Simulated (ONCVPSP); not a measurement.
Pa (Z = 91): excitation energies, all-electron against ONCV

| Property | Result |
| --- | --- |
| Element | protactinium |
| Generator | ONCVPSP 4.0.1 |
| Type | optimised norm-conserving Vanderbilt (ONCV) |
| Functional | PBEsol |
| Relativity | fully relativistic |
| Frozen core | [Xe] 4f14 |
| Valence charge | 23 |
| Reference configuration | 5d10 5f2 6s2 6p6 6d1 (charge +2) |
| Partial waves | 6s: rc 2.50 bohr, ncon 5, nbas 9, qcut 4.2 1/bohr, 2 projectors, debl 3.5 Ha; 6p: rc 2.00 bohr, ncon 4, nbas 9, qcut 3.5 1/bohr, 2 projectors, debl 2 Ha; 5d+6d: rc 1.40 bohr, ncon 4, nbas 9, qcut 11.7 1/bohr, 2 projectors; 5f: rc 1.95 bohr, ncon 4, nbas 9, qcut 7.8 1/bohr, 1 projector |
| Local potential | polynomial inside 1.35 bohr (lpopt 5, dvloc0 0 Ha) |
| Core correction | Teter function, fcfact 6, rcfact 1.4 |

Open shells are filled in proportion to 2j + 1.

In the s channel the program set the typed energies aside and used -2.143, 0.050 Ha.

Energies are relative to the spin-unpolarised reference configuration 5d10 5f2 6s2 6p6 6d1; without spin polarisation the order of configurations can differ from experiment.

(1) Give the all-electron excitation energy and the error of the potential for: 5d10 5f2 6s2 6p6 6d1 7s2; 5d10 5f2 6s2 6p6 6d1 7s1; 5d10 5f2 6s2 6p6 6d0; 5d10 5f1 6s2 6p6 6d0.

Note: ghosts flagged at negative energy: s at -90.9 eV; GHOST(+) flagged for p3/2 at 26.9 eV, p1/2 at 60.2 eV. A true bound ghost makes a file unfit for plane-wave use.

Results:

(1)

```
   valence configuration  charge  ΔE all-electron (eV)  error AE − PS (meV)
5d10 5f2 6s2 6p6 6d1 7s2       0               -18.450                 -2.1
5d10 5f2 6s2 6p6 6d1 7s1      +1               -11.813                 -0.7
    5d10 5f2 6s2 6p6 6d0      +3                17.819                 -1.5
    5d10 5f1 6s2 6p6 6d0      +4                48.638                 +101
```

The ONCVPSP run behind this took 11 s (wall time) on one thread (processor not recorded).
